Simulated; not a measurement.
Isolated molecules relaxed with PBE0-D4/def2-TZVP; ΔE leaves out vibrations. CCSD(T)/CBS adds triple-zeta CCSD(T) − MP2 to the extrapolated MP2 energy (def2 sets, frozen cores). DFT in def2-TZVPP. No spin–orbit coupling; open shells (•) take unrestricted orbitals. One conformer a species, not always the lowest.

Consider the homolysis of the C–Si bond: `O[SiH2]C[SiH2]S` → `[CH2][SiH2]O`• + `[SiH2]S`•.

```csv
level,ΔE (kJ/mol)
r2SCAN-D4,349.2
ωB97X-V,382.6
B2PLYP,359.8
MP2/CBS(def2),402.7
```

Q: What does CCSD(T)/CBS give? (Estimate.)

A: Computed: +383.9 kJ/mol. The listed levels differ from it by -34.7, -1.3, -24.1, 18.8 kJ/mol.

Largest T1 diagnostic among the species: 0.016.

From PBE to PBE0 (25 % exact exchange), in def2-TZVPP and without D4, ΔE moves by +4.8 kJ/mol. In def2-TZVPP, CCSD(T) changes the Hartree–Fock value by +110.0 kJ/mol (the triples alone add +9.8 kJ/mol) and MP2 changes it by +128.8 kJ/mol; breaking electron pairs costs correlation energy, which Hartree–Fock lacks.

CCSD(T)/CBS has its own doubt, a few kJ/mol and more with outer-core shells, so smaller differences from it don't rank the levels.

Wall-clock times of runs on species here (5 to 13 atoms): PBE0-D4/def2-TZVPP single point (3 runs), 1.2 to 5 s each; CCSD(T)/def2-TZVPP single point (3 runs), 8.5 s to 5.5 min each. They ran on 2 to 4 threads of Arm Neoverse V1 (where recorded). Some hosts were shared, so the times are rough. The program was a development build.
